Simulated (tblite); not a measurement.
Compound: C6H10ClFO.
Cartesian coordinates in Å at the GFN2-xTB level; atoms count from 1:
```
atom  x, y, z in Å
C1    -0.7256    0.2573    1.3344
C2    -0.8354   -0.4623   -0.0061
C3    -2.1362   -0.0800   -0.7134
C4     0.3517   -0.1288   -0.9153
F5     0.2315   -0.8657   -2.0810
C6     1.7250   -0.4707   -0.3220
C7     2.2794    0.5179    0.6486
O8     2.7744    0.2965    1.7015
Cl9    2.2209    2.1852    0.0530
H10   -1.6258    0.0801    1.9173
H11   -0.6237    1.3300    1.1857
H12    0.1226   -0.0970    1.9133
H13   -0.8325   -1.5453    0.1597
H14   -2.9919   -0.3950   -0.1223
H15   -2.1898    0.9977   -0.8513
H16   -2.1941   -0.5581   -1.6876
H17    0.3195    0.9227   -1.2246
H18    2.4262   -0.5266   -1.1613
H19    1.6941   -1.4487    0.1639
```

Method: GFN2-xTB as coded in tblite; computed harmonic values from a numerical Hessian at the method's own geometry, unscaled. Against measured fundamentals such values can be off by several per cent, at times by over 20. One conformer, not necessarily the lowest.

Harmonic wavenumbers (cm⁻¹): 31.8, 54.6, 89.4, 145.9, 207.2, 221.3, 239.2, 307.4, 338.4, 364.8, 375.4, 434.6, 457.4, 505.3, 579.4, 620.1, 829.7, 929.3, 953.4, 961.0, 985.2, 1018.5, 1033.5, 1085.7, 1103.5, 1153.8, 1175.2, 1191.9, 1243.6, 1265.7, 1307.8, 1313.5, 1339.5, 1410.5, 1421.1, 1426.0, 1491.5, 1496.5, 1502.3, 1509.1, 1828.5, 2924.3, 2942.6, 2952.2, 2987.4, 3034.2, 3038.5, 3044.4, 3049.8, 3054.0, 3059.0.

A = 1944, B = 841.4, C = 780.8 MHz; mass 152.040 u (most abundant isotopes); point group C1, symmetry number 1.

What is the zero-point energy?

½Σν̃ = 33017 cm⁻¹ = 394.98 kJ/mol.

Give the ideal-gas entropy at 200 K and 1 bar in the rigid-rotor, harmonic-oscillator model (classical rotation).

Translation 163.22, rotation 120.17, vibration 89.22: S = 372.6 J/(mol K).

And Cp and H(200 K) − H(0)?

Cp = 124.98 J/(mol K), of which vibrations give 91.73 (their classical limit is 51 R = 424.0); H(200 K) − H(0) = 16.07 kJ/mol without the zero-point energy, 9.42 from vibrations.

How do the functions run with temperature in this model?

```csv
T (K),S (J/(mol K)),Cp (J/(mol K)),H − H(0) (kJ/mol),G − H(0) (kJ/mol),ln q(vib)
150,339.7,104.5,10.32,-40.63,3.65
250,402.6,144.7,22.81,-77.84,6.47
298.15,429.7,164.0,30.24,-97.89,7.81
400,483.6,203.8,48.99,-144.43,10.57
600,579.0,267.6,96.50,-250.90,15.82
900,700.3,329.7,186.88,-443.39,23.15
```

q(vib) and H(0) count from the zero-point level.

Blend soft modes into free rotors: weight 1/[1 + (100 cm⁻¹/ν̃)⁴] for the oscillator and the rest for a rotor with moment μB/(μ + B), μ = h/(8π²ν), B = 10⁻⁴⁴ kg m². What vibrational entropy results?

80.19 J/(mol K) in place of 89.22, which changes −T·S at 200 K by +1.81 kJ/mol.

Hindered rotation and anharmonicity are outside this model. Other conformers, if any are populated, would add a mixing term that is left out. The structure is chiral; the term R ln 2 for an equal mix with its mirror image is left out.

The GFN2-xTB harmonic vibrations run behind this (19 atoms in its input) took 0.7 s (wall time) on one thread of Intel Xeon Platinum 8559C, with a peak memory of 0.18 GiB. The host was shared with other jobs.
